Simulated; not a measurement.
Values are calculated unless marked as measured or tabulated.
Question: Coulomb parameter of the 4f shell of neutral neodymium in the model configuration [Xe] 4f2 5d2 6s2, as a second difference U = [E(n + 0.5) + E(n - 0.5) - 2 E(n)] / (0.5)^2 with all orbitals relaxed. "Bare": the charge of the atom changes with n. "Screened": the 5d shell takes up the change at fixed total charge, which measures U(4f,4f) + U(5d,5d) - 2 U(4f,5d). Code: a radial shooting solver on a logarithmic mesh with Libxc functionals. Model: Dirac Kohn-Sham, LDA (Slater exchange, Perdew-Wang correlation), spin-unpolarised, spherical densities, finite nucleus; open shells are shared between the two j in proportion to 2j + 1; Fermi nuclear charge, rms radius 4.9123 fm. Estimate both.

Answer: U(bare) = 14.316 eV, U(screened by 5d) = 5.616 eV, against the Slater integral F0(4f,4f) = 27.211 eV with frozen orbitals. The step up makes a negative ion, whose loosely bound charge lowers the bare value.

Cost: 5 timed runs behind this needed 0.11 to 0.39 s of wall time each (median 0.13 s), on one thread (processor not recorded).
